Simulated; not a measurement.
Reactions of C2H9AlN2, SMILES `CN[CH2][AlH][NH2]`.

Computed with an electronic-structure code on PBE0-D4/def2-TZVP structures; ΔE is electronic, products minus reactants. CCSD(T)/CBS adds triple-zeta CCSD(T) − MP2 to the extrapolated MP2 energy (def2 sets, frozen cores). This one scheme is used for every species. Functionals use def2-TZVPP. B3LYP here is the variant with VWN-RPA as its local correlation; programs differ in this. For As outer-core shells are correlated without core-valence functions, which leaves a few kJ/mol of doubt a bond. Scalar relativity is left out up to krypton. Each species was taken in one conformer, which may not be the lowest.

```
                                                               reaction  CCSD(T)/CBS(def2) (kJ/mol)
           `CN[CH2][AlH][NH2]` + `[AsH3]` → `CNC[AsH2]` + `[NH2][AlH2]`                          15
                       `CN[CH2][AlH][NH2]` + H₂ → `[NH2][AlH2]` + `CNC`                           ?
                     `CN[CH2][AlH][NH2]` + H–F → `CNCF` + `[NH2][AlH2]`                          32
                  `CN[CH2][AlH][NH2]` + `BO` → `B[O][AlH][NH2]` + `CNC`                        -153
`CN[CH2][AlH][NH2]` + `O=CO[SiH3]` → `[NH2][AlH][C](=O)O[SiH3]` + `CNC`                           ?
          `CN[CH2][AlH][NH2]` + `O[SiH3]` → `[NH2][AlH][SiH2]O` + `CNC`                          -6
```

Q: Fill in the missing values. (Estimate.)

A: The calculation gave: `CN[CH2][AlH][NH2]` + H₂ → `[NH2][AlH2]` + `CNC`: -34.5 kJ/mol; `CN[CH2][AlH][NH2]` + `O=CO[SiH3]` → `[NH2][AlH][C](=O)O[SiH3]` + `CNC`: -18.1 kJ/mol.

Largest T1 diagnostic: 0.016, for `[NH2][AlH][C](=O)O[SiH3]`.

Wall-clock times of runs on species here (2 to 14 atoms): PBE0-D4/def2-TZVPP single point (14 runs), 0.05 to 6 s each on 2 to 4 threads; PBE0-D4/def2-TZVP vibrational analysis (11 runs), 0.15 s to 2.1 min each on 2 threads. They ran on various AMD EPYC, Arm Neoverse and Intel Xeon processors (where recorded). Some hosts were shared, so the times are rough. The program was a development build.
